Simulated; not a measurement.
`[CH3][GeH]1[SiH2][SiH2]1`, relaxed with RKS PBE0-D4/def2-TZVP from a PBE-D4/def2-SVP geometry. The force threshold is 0.005 eV/Å; the program also tests the step.

The species carries charge 0 and has multiplicity 1.

Start:

```xyz
12

C    -0.010    0.824   -1.946
Ge    0.650   -0.344   -0.499
Si   -0.951   -1.252    1.044
Si    0.509    0.453    1.761
H     0.785    1.528   -2.259
H    -0.321    0.212   -2.815
H    -0.881    1.402   -1.582
H     1.867   -1.220   -0.896
H    -0.769   -2.636    1.603
H    -2.400   -0.904    0.842
H    -0.061    1.827    1.991
H     1.582    0.108    2.756
```

| step | energy (eV) | largest force (eV/Å) | largest move (Å) |
| --- | --- | --- | --- |
| 1 | -73426.1586 | 0.482 | 0.000 |
| 2 | -73426.1937 | 0.136 | 0.028 |
| 3 | -73426.1964 | 0.017 | 0.013 |
| 4 (rejected) | -73426.1959 | 0.072 | 0.035 |
| 5 | -73426.1969 | 0.007 | 0.017 |
| 6 | -73426.1973 | 0.009 | 0.033 |
| 7 | -73426.1974 | 0.009 | 0.008 |
| 8 | -73426.1974 | 0.004 | 0.003 |

End:

```xyz
12

C    -0.001    0.823   -1.961
Ge    0.608   -0.313   -0.490
Si   -0.945   -1.246    1.057
Si    0.499    0.444    1.766
H     0.802    1.494   -2.268
H    -0.298    0.205   -2.809
H    -0.855    1.416   -1.637
H     1.815   -1.195   -0.846
H    -0.753   -2.634    1.547
H    -2.381   -0.893    0.907
H    -0.096    1.779    2.031
H     1.604    0.121    2.704
```

Run time 35 s (4 threads of an Arm Neoverse V1 on a shared host); peak host memory 0.64 GiB.
